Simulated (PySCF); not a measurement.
B(Cl)2(Me)(OH2) (CH5BCl2O), SMILES B(Cl)(C)Cl.O (of its parts, which are bonded in the computed structure), neutral, multiplicity 1. Atoms are numbered in the order given.

```xyz
10

B     -0.0857     0.3214     0.0000
Cl    -0.2414    -0.6874     1.5444
Cl    -0.2414    -0.6874    -1.5444
C     -0.8179     1.7163     0.0000
H     -0.5674     2.3090    -0.8946
H     -0.5674     2.3090     0.8946
H     -1.9089     1.5615     0.0000
O      1.5934     0.6252     0.0000
H      1.9204     0.1429    -0.7832
H      1.9204     0.1429     0.7832
```

The structure is a stationary point at B3LYP-D3(BJ)/def2-SVP. The structure was generated by enumeration; whether it is a known compound was not checked.

These are PBE/def2-TZVP (PySCF) values and carry that method's errors.

The molecule is in vacuum.

Computed frontier levels, gap, dipole moment and polarisability:
| Item | Value |
|---|---|
| highest occupied level | -6.93 eV |
| lowest empty level | -1.07 eV |
| orbital gap | 5.86 eV |
| dipole moment | 3.63 D |
| quadrupole, principal values (traceless, Buckingham form, about the centre of nuclear charge) | -5.18, -5.11, 10.29 D·Å |
| mean static polarisability | 60.4 bohr³ (8.96 Å³) |
| polarisability, principal values | 56.2, 58.9, 66.2 bohr³ |
